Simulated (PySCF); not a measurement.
## Spinor energies of Pa⁶⁴⁺ (protactinium, charge +64)

Start: [Ar] 3d9; 3d3/2 filled at m_j = -1/2, +1/2, +3/2; 3d5/2 filled at m_j = -5/2, -3/2, -1/2, +1/2, +3/2, +5/2. Calculated with PySCF 2.14 in an uncontracted even-tempered set (15 s from 21 bohr⁻², ratio 2.8; 13 p from 28 bohr⁻², ratio 2.8; 8 d from 28 bohr⁻², ratio 2.8; 3 f from 99 bohr⁻², ratio 3): generalised Hartree-Fock with the X2C-1e Hamiltonian and a Gaussian nucleus; one run each with spin-orbit coupling (SO) screened by Boettger's factors, then bare. This is a chosen level, not necessarily the ground level.

| spinor shell | electrons | ε, screened SO (eV) | ε, bare SO (eV) | weight of nominal j (bare SO) | rms radius, bare SO (bohr) |
| --- | --- | --- | --- | --- | --- |
| 1s1/2 | 2 | -117470.8 | -117467.5 | 1.000 | 0.0155 |
| 2s1/2 | 2 | -25375.1 | -25374.3 | 1.000 | 0.0627 |
| 2p1/2 | 2 | -24608.7 | -24689.2 | 1.000 | 0.0524 |
| 3s1/2 | 2 | -9262.9 | -9262.7 | 1.000 | 0.157 |
| 3p1/2 | 2 | -8923.0 | -8942.3 | 1.000 | 0.149 |
| 3p3/2 | 4 | -8030.9 | -8025.9 | 1.000 | 0.167 |
| 3d3/2 | 3 | -7543.8 | -7558.5 | 1.000 | 0.142 |
| 3d5/2 | 6 | -7359.1 | -7350.5 | 1.000 | 0.147 |

(1) Where does 2p3/2 lie, and what is the 2p spin-orbit splitting (bare SO)?

```csv
quantity,screened SO,bare SO
E (hartree),-23493.66862,-23497.22379
M_J,3/2,3/2
⟨J²⟩,3.750,3.750
⟨L²⟩,6.159,6.168
⟨S²⟩,0.908,0.918
```

Each row is a mean over spinors that exchange with the open shell spreads, by up to 33.343 eV (3p1/2).

Breit and QED terms are absent; they matter most for the inner s and p1/2 levels.

Densities and radii are taken from the X2C orbitals without a picture-change correction, which distorts them close to the nucleus.

## Answers

(1) At -20943.6 eV, 3745.6 eV above 2p1/2.
